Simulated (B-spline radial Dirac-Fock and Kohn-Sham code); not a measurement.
## Ac³⁺: non-radiative channels of the 2p1/2 vacancy

System: Ac³⁺ in the configuration [Xe] 4f14 5d10 6s2 6p6, inside a Watson sphere of charge -3 and radius 2 Å (a model of the Madelung potential; inside it an electron's potential energy is raised by 21.6 eV).

Calculated with a radial atomic solver, using a relativistic independent-particle model: LDA orbitals of the hole state, radiative multipoles to third order, Auger rates from the Coulomb interaction with a continuum orbital, Dirac-Fock energies. Kinetic energies are configuration averages from the vacuum level; the two-hole energies are estimated from single-hole states.

```
transition  kinetic energy (eV)  width (meV)  share (%)
   L2-L3N2               2024.9          238        6.1
   L2-L3N3               2222.5         55.3        1.4
   L2-L3N4               2470.1          275        7.0
   L2-L3N5               2508.2         69.3        1.8
   L2-L3O2               2956.7         50.3        1.3
   L2-L3O4               3095.4         48.7        1.2
   L2-M1M2               9321.3          131        3.4
   L2-M2M2               9647.1          128        3.3
   L2-M2M3              10401.7          332        8.5
   L2-M2M4              10953.1          154        3.9
   L2-M2M5              11094.1          232        5.9
   L2-M3M4              11689.6          188        4.8
   L2-M4M4              12230.4          139        3.6
   L2-M4M5              12380.7          568       14.5
   L2-M2N2              13241.4         54.5        1.4
   L2-M2N3              13433.8         82.2        2.1
   L2-M2N4              13682.7         36.6        0.9
   L2-M2N5              13718.7         55.1        1.4
   L2-M3N2              13979.3         55.7        1.4
   L2-M3N4              14423.0         37.1        0.9
   L2-M4N3              14724.6         43.4        1.1
   L2-M4N4              14974.6         54.6        1.4
   L2-M4N5              15009.3          123        3.1
   L2-M5N4              15123.4         90.4        2.3
```

The listed channels hold 83 % of the non-radiative rate. Summed by principal shells, of 3.91 eV in all: LMM 50.0 %, LMN 21.2 %, LLN 17.7 %, LMO 4.0 %, LLO 3.3 %, LNN 2.1 %.
